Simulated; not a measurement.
CH6BFOSi (`B[SiH](F)OC`). Charge 0, multiplicity 1.

Cartesian coordinates in Å:
```
B -1.3371 -0.6654 -1.8213
Si -0.8032 -0.2798 0.0781
F -1.0852 -1.5732 0.9865
O 0.7918 0.0510 -0.0035
C 1.5611 0.6778 1.0001
H -2.0376 0.0671 -2.4547
H -0.9275 -1.6480 -2.3642
H -1.4866 0.8331 0.7940
H 2.3761 1.2247 0.5231
H 1.9865 -0.0701 1.6748
H 0.9616 1.3828 1.5870
```

(1) List the harmonic frequencies (cm⁻¹, unscaled) at PBE0-D4/def2-TZVP. (Estimate.)

(2) Is this a minimum?

(3) Give the ideal-gas thermochemistry at 298.15 K and 1 bar (rigid rotor, harmonic oscillator; point group C1, symmetry number 1).

(4) And at 400, 500, 600, 800 and 1000 K?

(5) Rotational constants (cm⁻¹)?

Answers

(1) The program gave: 71, 78, 93, 147, 195, 293, 319, 596, 676, 772, 832, 847, 880, 926, 1149, 1175, 1181, 1219, 1480, 1492, 1501, 2196, 2595, 2681, 3025, 3097, 3125.

(2) Yes, all 27 modes are real.

(3) Zero-point energy 195.2 kJ/mol; H(298) − E = 218.4 kJ/mol; entropy 365.0 J/(mol·K), of which translation 165.2, rotation 111.1, vibration 88.6; G(298) − E = 109.6 kJ/mol. Modes under 100 cm⁻¹ are hindered rotations or soft bends, so the harmonic entropy is rough.

(4) 
```json
{"T (K)": "400", "H − E (kJ/mol)": "230.9", "S (J/mol/K)": "400.9", "G − E (kJ/mol)": "70.6"}
{"T (K)": "500", "H − E (kJ/mol)": "245.1", "S (J/mol/K)": "432.5", "G − E (kJ/mol)": "28.9"}
{"T (K)": "600", "H − E (kJ/mol)": "260.8", "S (J/mol/K)": "461.1", "G − E (kJ/mol)": "-15.8"}
{"T (K)": "800", "H − E (kJ/mol)": "296.0", "S (J/mol/K)": "511.6", "G − E (kJ/mol)": "-113.2"}
{"T (K)": "1000", "H − E (kJ/mol)": "335.0", "S (J/mol/K)": "555.0", "G − E (kJ/mol)": "-220.0"}
```

(5) 0.1968, 0.09673, 0.07234.

Wall times of runs on this molecule (11 atoms): PBE0-D4/def2-TZVP relaxation, 49 s; PBE0-D4/def2-TZVP vibrational analysis, 2 min. They ran on 4 threads (processor not recorded). The program was a development build.
